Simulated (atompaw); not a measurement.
**Sr PAW (atompaw): all-electron and pseudo phase curves**

* Element: Sr
* Generator: atompaw 4.2.0.5
* Type: PAW
* Functional: PBE
* Relativity: scalar-relativistic
* Frozen core: [Kr]
* Valence charge: 2
* Reference configuration: 4d0 5s2 5p0
* Partial waves: 5s (bound): rc 3.00 bohr; 5s channel at 2.6 Ry: rc 3.00 bohr; 5p (bound, empty): rc 3.00 bohr; 5p channel at 1.3 Ry: rc 3.00 bohr; 4d (bound, empty): rc 2.85 bohr; 4d channel at 2.05 Ry: rc 3.00 bohr
* Local potential: bessel scheme, radius 2.55 bohr
* Core correction: smooth core density matched at 2.70 bohr
* Augmentation charge: besselshape compensation charge, radius 2.35 bohr; PAW radius 3.00 bohr; waves and projectors: custom polynom vanderbiltortho

The phase is arctan(r·u′/u) with u = r·R(r), unwrapped; energies in Ry, scanned from -2 to 5 Ry. A pole is an energy at which the radial function vanishes at the test radius. The pseudo phase is shifted by a multiple of π to meet the all-electron one at the reference energy, and phase errors are pseudo minus all-electron; the curves can meet again beyond the range given. Levels narrower than the energy grid can be missing from the lists of poles.

Task: For each channel, where are the poles, and over which energies does the pseudopotential scatter like the atom?

Result:

```csv
channel,radius (bohr),reference energy (Ry),"poles, all-electron","poles, pseudo",unbroken range about the reference energy with phases within 0.05 rad,phase error 1 Ry above the reference energy (rad)
s,3.00,-0.26,2.33,"-1.84, 2.33",above -1.7,+0.002
p,3.00,-0.09,"-1.54, 3.35","-1.52, 3.37",above -1.6,+0.000
d,3.00,-0.09,0.60,0.61,the whole range,+0.002
```

Note: ghost states, extra bound levels that the all-electron valence spectrum of the same l lacks: s at -25.5 eV, p at -22.4 eV. A true bound ghost makes a file unfit for plane-wave use.

Phases in the s channel:

```tsv
E (Ry)	all-electron	pseudo
-2.00	1.321	4.309
-1.76	1.295	1.377
-1.52	1.265	1.287
-1.28	1.226	1.236
-1.04	1.175	1.180
-0.80	1.102	1.104
-0.56	0.988	0.989
-0.32	0.792	0.792
-0.08	0.422	0.423
0.16	-0.197	-0.194
0.40	-0.766	-0.763
0.64	-1.083	-1.082
0.88	-1.254	-1.253
1.12	-1.357	-1.356
1.36	-1.425	-1.425
1.60	-1.475	-1.474
1.84	-1.513	-1.513
2.08	-1.544	-1.544
2.32	-1.570	-1.570
2.56	-1.594	-1.594
2.80	-1.616	-1.616
3.04	-1.638	-1.638
3.28	-1.659	-1.659
3.52	-1.683	-1.683
3.76	-1.708	-1.709
4.00	-1.739	-1.739
4.24	-1.776	-1.777
4.48	-1.824	-1.827
4.72	-1.891	-1.900
4.96	-1.997	-2.018
```

Time and hardware: the atompaw run behind this took 7 s on one thread (processor not recorded).
